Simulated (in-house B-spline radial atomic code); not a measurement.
Inner levels of americium as electrons are removed. A shift is the extra binding of the orbital against the neutral atom ([Rn] 5f7 7s2). Computed with a B-spline radial code for spherical atoms: non-relativistic Hartree-Fock, average of the configuration, point nuclei.

This level leaves out relativity, spin-orbit splitting included, which matters for heavy ions.

```json
{"ion": "Am46+", "configuration": "[Kr] 4d10 4f3", "shift of 4p (eV)": "1769.33", "shift of 3s (eV)": "1989.59", "shift of 3p (eV)": "1994.58", "radius of 4p (bohr)": "0.32474", "radius of 3s (bohr)": "0.16355", "radius of 3p (bohr)": "0.15501", "Σ<r²> (bohr²)": "2.8279"}
{"ion": "Am47+", "configuration": "[Kr] 4d10 4f2", "shift of 4p (eV)": "1842.46", "shift of 3s (eV)": "2081.47", "shift of 3p (eV)": "2086.82", "radius of 4p (bohr)": "0.32313", "radius of 3s (bohr)": "0.16342", "radius of 3p (bohr)": "0.15488", "Σ<r²> (bohr²)": "2.7084"}
{"ion": "Am48+", "configuration": "[Kr] 4d10 4f1", "shift of 4p (eV)": "1916.32", "shift of 3s (eV)": "2174.54", "shift of 3p (eV)": "2180.27", "radius of 4p (bohr)": "0.32153", "radius of 3s (bohr)": "0.16329", "radius of 3p (bohr)": "0.15474", "Σ<r²> (bohr²)": "2.5924"}
{"ion": "Am49+", "configuration": "[Kr] 4d10", "shift of 4p (eV)": "1990.92", "shift of 3s (eV)": "2268.79", "shift of 3p (eV)": "2274.92", "radius of 4p (bohr)": "0.31993", "radius of 3s (bohr)": "0.16315", "radius of 3p (bohr)": "0.1546", "Σ<r²> (bohr²)": "2.4799"}
{"ion": "Am50+", "configuration": "[Kr] 4d9", "shift of 4p (eV)": "?", "shift of 3s (eV)": "?", "shift of 3p (eV)": "?", "radius of 4p (bohr)": "?", "radius of 3s (bohr)": "?", "radius of 3p (bohr)": "?", "Σ<r²> (bohr²)": "?"}
{"ion": "Am51+", "configuration": "[Kr] 4d8", "shift of 4p (eV)": "2131.46", "shift of 3s (eV)": "2447.16", "shift of 3p (eV)": "2455.01", "radius of 4p (bohr)": "0.31733", "radius of 3s (bohr)": "0.16285", "radius of 3p (bohr)": "0.15428", "Σ<r²> (bohr²)": "2.2281"}
{"ion": "Am52+", "configuration": "[Kr] 4d7", "shift of 4p (eV)": "?", "shift of 3s (eV)": "?", "shift of 3p (eV)": "?", "radius of 4p (bohr)": "?", "radius of 3s (bohr)": "?", "radius of 3p (bohr)": "?", "Σ<r²> (bohr²)": "?"}
{"ion": "Am53+", "configuration": "[Kr] 4d6", "shift of 4p (eV)": "2274.1", "shift of 3s (eV)": "2628.66", "shift of 3p (eV)": "2638.34", "radius of 4p (bohr)": "0.31476", "radius of 3s (bohr)": "0.16253", "radius of 3p (bohr)": "0.15394", "Σ<r²> (bohr²)": "1.9862"}
{"ion": "Am54+", "configuration": "[Kr] 4d5", "shift of 4p (eV)": "?", "shift of 3s (eV)": "?", "shift of 3p (eV)": "?", "radius of 4p (bohr)": "?", "radius of 3s (bohr)": "?", "radius of 3p (bohr)": "?", "Σ<r²> (bohr²)": "?"}
{"ion": "Am55+", "configuration": "[Kr] 4d4", "shift of 4p (eV)": "2418.83", "shift of 3s (eV)": "2813.27", "shift of 3p (eV)": "2824.89", "radius of 4p (bohr)": "0.31224", "radius of 3s (bohr)": "0.1622", "radius of 3p (bohr)": "0.15359", "Σ<r²> (bohr²)": "1.7537"}
{"ion": "Am56+", "configuration": "[Kr] 4d3", "shift of 4p (eV)": "2491.98", "shift of 3s (eV)": "2906.73", "shift of 3p (eV)": "2919.37", "radius of 4p (bohr)": "0.31099", "radius of 3s (bohr)": "0.16204", "radius of 3p (bohr)": "0.15341", "Σ<r²> (bohr²)": "1.6408"}
{"ion": "Am57+", "configuration": "[Kr] 4d2", "shift of 4p (eV)": "2565.65", "shift of 3s (eV)": "3000.97", "shift of 3p (eV)": "3014.64", "radius of 4p (bohr)": "0.30975", "radius of 3s (bohr)": "0.16186", "radius of 3p (bohr)": "0.15322", "Σ<r²> (bohr²)": "1.5301"}
{"ion": "Am58+", "configuration": "[Kr] 4d1", "shift of 4p (eV)": "2639.84", "shift of 3s (eV)": "3095.97", "shift of 3p (eV)": "3110.7", "radius of 4p (bohr)": "0.30852", "radius of 3s (bohr)": "0.16169", "radius of 3p (bohr)": "0.15304", "Σ<r²> (bohr²)": "1.4215"}
{"ion": "Am59+", "configuration": "[Ar] 3d10 4s2 4p6", "shift of 4p (eV)": "2714.55", "shift of 3s (eV)": "3191.73", "shift of 3p (eV)": "3207.56", "radius of 4p (bohr)": "0.30729", "radius of 3s (bohr)": "0.16151", "radius of 3p (bohr)": "0.15285", "Σ<r²> (bohr²)": "1.3149"}
```

Task: Fill in the row of Am50+.

Result: shift of 4p (eV): 2060.93; shift of 3s (eV): 2357.58; shift of 3p (eV): 2364.56; radius of 4p (bohr): 0.31863; radius of 3s (bohr): 0.163; radius of 3p (bohr): 0.15444; Σ<r²> (bohr²): 2.3527.

Task: Fill in the row of Am52+.

Result: shift of 4p (eV): 2202.52; shift of 3s (eV): 2537.52; shift of 3p (eV): 2546.27; radius of 4p (bohr): 0.31604; radius of 3s (bohr): 0.16269; radius of 3p (bohr): 0.15411; Σ<r²> (bohr²): 2.106.

Task: Fill in the row of Am54+.

Result: shift of 4p (eV): 2346.2; shift of 3s (eV): 2720.57; shift of 3p (eV): 2731.22; radius of 4p (bohr): 0.3135; radius of 3s (bohr): 0.16237; radius of 3p (bohr): 0.15376; Σ<r²> (bohr²): 1.8688.

Time and hardware: 15 timed runs behind this needed 0.04 to 0.15 s of wall time each (median 0.07 s), on one thread (processor not recorded).
